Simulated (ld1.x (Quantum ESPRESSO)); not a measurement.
## How hard is this Np (Z = 93) TM potential?

ld1.x (Quantum ESPRESSO) 7.5 input, shortened:

```
&input
   title='Np', zed=93., rel=1, dft='PBE', iswitch=3,
   config='[Rn] 5f4 6d1 7s0 7p0'
 /
 &inputp
   pseudotype=2, tm=.true., lloc=0,
   nlcc=.false.
 /
4
6P  2  1   6.00   0.00  2.75  2.75  0.0
6D  3  2   1.00   0.00  2.40  2.40  0.0
5F  4  3   4.00   0.00  1.10  1.10  0.0
6S  1  0   2.00   0.00  2.00  2.00  0.0
 &test
   configts(1)='5f4 6s2 6p6 6d1 7s0 7p0'
 /
```

The pseudo-atom Hamiltonian at the reference potential is diagonalised in spherical Bessel functions j_l(qr) that vanish at 20 bohr, with q² up to the cutoff. All-electron valence levels (Ry): 6p -2.7382, 7p -0.7520, 6d -1.0519, 5f -1.2866, 6s -4.6509, 7s -1.1149.

**Question.** How do the lowest levels (Ry) of each channel move with the cutoff, and are there ghosts?

**Answer.**

| cutoff (Ry) | p #1 | p #2 | d #1 | f #1 | f #2 | s #1 | s #2 | Σ f·Δε (mRy) |
| --- | --- | --- | --- | --- | --- | --- | --- | --- |
| 8 | -2.7273 | -0.7570 | -1.0448 | -0.3730 | -0.2017 | -4.4225 | -1.1427 | 4183.1 |
| 12 | -2.7361 | -0.7648 | -1.0508 | -0.3936 | -0.2130 | -4.5602 | -1.1532 | 3766.7 |
| 21 | -2.7381 | -0.7652 | -1.0517 | -0.4331 | -0.2321 | -4.6357 | -1.1761 | 3444.8 |
| 30 | -2.7382 | -0.7656 | -1.0519 | -0.4724 | -0.2477 | -4.6398 | -1.1772 | 3278.8 |
| 45 | -2.7382 | -0.7657 | -1.0519 | -0.6206 | -0.2826 | -4.6502 | -1.1785 | 2665.1 |
| 55 | -2.7382 | -0.7657 | -1.0519 | -0.7802 | -0.3006 | -4.6504 | -1.1789 | 2026.2 |
| 70 | -2.7382 | -0.7658 | -1.0519 | -1.0283 | -0.3154 | -4.6509 | -1.1789 | 1032.9 |
| 100 | -2.7382 | -0.7658 | -1.0519 | -1.2441 | -0.3232 | -4.6510 | -1.1790 | 169.7 |
| 120 | -2.7382 | -0.7658 | -1.0519 | -1.2748 | -0.3241 | -4.6510 | -1.1790 | 46.9 |
| 180 | -2.7382 | -0.7658 | -1.0519 | -1.2864 | -0.3245 | -4.6510 | -1.1790 | 0.4 |
| 230 | -2.7382 | -0.7658 | -1.0519 | -1.2864 | -0.3245 | -4.6510 | -1.1790 | 0.2 |
| 400 | -2.7382 | -0.7658 | -1.0519 | -1.2865 | -0.3245 | -4.6510 | -1.1790 | 0.0 |

Result: no extra level below or beside the all-electron valence levels (p, d, f, s tested); 10 mRy is reached at 160 Ry and 1 mRy at 180 Ry.

Its largest configuration-test error is +1439 meV.

Timing: the run behind this took 2.6 s on one thread (processor not recorded).
